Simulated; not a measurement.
Input:

Input:
```yaml
crystal:
  periodic: [false, false, false]
  atoms:
    - {symbol: P, position_ang: [-0.00000000, -0.00000000, -0.51471897]}
    - {symbol: O, position_ang: [0.00000000, 0.00000000, 0.96509806]}
basis:
  gaussian:
    orbitals: def2-TZVP
hamiltonian:
  xc: {name: r2SCAN}
magnetization: {spin_polarized: true, initial_magnetization: 1}
relax: {f_tol: 0.003, max_steps: 100}
```

Q: What final total energy does it print?

A: -416.52221 Eh (r2SCAN/def2-TZVP). The basis has 68 functions.
